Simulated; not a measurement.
Computed with an electronic-structure code on PBE0-D4/def2-TZVP structures; ΔE is electronic, products minus reactants. CCSD(T)/CBS is the MP2 limit (def2-TZVPP, def2-QZVPP) plus CCSD(T) − MP2 in def2-TZVPP, frozen cores. DFT in def2-TZVPP. B3LYP here is the variant with VWN-RPA as its local correlation; programs differ in this.

`[SiH3]C1(Cl)C=C1` + `CC1=CO1` → `[SiH3]C1=CO1` + `CC1(Cl)C=C1`  (formal exchange of groups at the Si–C bond)

`[SiH3]C1(Cl)C=C1`:

```xyz
10

Si    0.573   -1.227   -0.629
C     0.043    0.491   -0.103
Cl    0.832    1.693   -1.243
C    -0.229    0.958    1.269
C    -1.251    0.883    0.483
H    -0.063   -2.207    0.295
H     0.126   -1.491   -2.019
H     2.050   -1.350   -0.545
H     0.217    1.217    2.213
H    -2.298    1.033    0.280
```

`CC1=CO1`:

```xyz
8

C     0.359   -0.614    0.765
C     0.025    0.317   -0.322
C    -0.619    0.422   -1.503
O     0.469    1.491   -0.516
H    -0.180   -1.555    0.663
H     1.436   -0.802    0.763
H     0.110   -0.141    1.717
H    -1.602    0.882   -1.567
```

`[SiH3]C1=CO1`:

Cartesian coordinates in Å:
```
Si -0.653 -0.985 0.550
C 0.303 0.268 -0.346
C 0.955 1.238 -0.899
O 0.506 1.947 0.117
H -0.110 -1.179 1.918
H -2.081 -0.591 0.636
H -0.506 -2.229 -0.247
H 1.585 1.532 -1.729
```

`CC1(Cl)C=C1`:

Z-matrix (Å, degrees):
```
C
C 1 1.502
H 1 1.092 2 109.7
H 1 1.092 2 110.7 3 -120.1
H 1 1.092 2 110.7 3 120.1
Cl 2 1.820 1 109.3 3 -180.0
C 2 1.466 1 125.4 3 32.9
C 2 1.466 1 125.4 3 -32.9
H 7 1.077 2 146.1 1 72.6
H 8 1.077 2 146.1 1 -72.6
```

(1) Is it downhill or uphill in electronic energy at CCSD(T)/CBS, and by how much? (An estimate is asked.)

(2) What do these levels give: ωB97X-V, ωB97M-V, PBE, r2SCAN, PBE0, B3LYP, MP2/def2-TZVPP, CCSD/def2-TZVPP, HF/def2-QZVPP, SCS-MP2/def2-QZVPP, MP2/CBS(def2), CCSD/CBS(def2)? (Estimate.)

Largest T1 diagnostic among the species: 0.029, so the coupled-cluster value is less sure than usual.

Results:

(1) Computed: Downhill: ΔE = -0.27 eV.

(2) The calculation gave: ωB97X-V -0.20, ωB97M-V -0.19, PBE -0.21, r2SCAN -0.20, PBE0 -0.22, B3LYP -0.20, MP2/def2-TZVPP -0.41, CCSD/def2-TZVPP -0.26, HF/def2-QZVPP -0.09, SCS-MP2/def2-QZVPP -0.41, MP2/CBS(def2) -0.43, CCSD/CBS(def2) -0.28 eV.

In def2-TZVPP, CCSD(T) changes the Hartree–Fock value by −0.18 eV (the triples alone add +0.00 eV) and MP2 changes it by −0.33 eV.

Wall-clock times of runs on species here (8 to 10 atoms): PBE0-D4/def2-TZVPP single point (4 runs), 2 to 3.2 s each; B97M-V/def2-TZVPP single point (3 runs), 6 to 9 s each; wB97M-V/def2-TZVPP single point (4 runs), 8.5 to 13 s each; MP2/def2-QZVPP single point (4 runs), 18 to 25 s each; CCSD(T)/def2-TZVPP single point (4 runs), 45 s to 1.9 min each; PBE0-D4/def2-TZVP vibrational analysis (3 runs), 76 s to 2.4 min each. They ran on 2 to 4 threads of Arm Neoverse V1 or virtual AMD Turin. The hosts were shared with other jobs. The program was a development build.
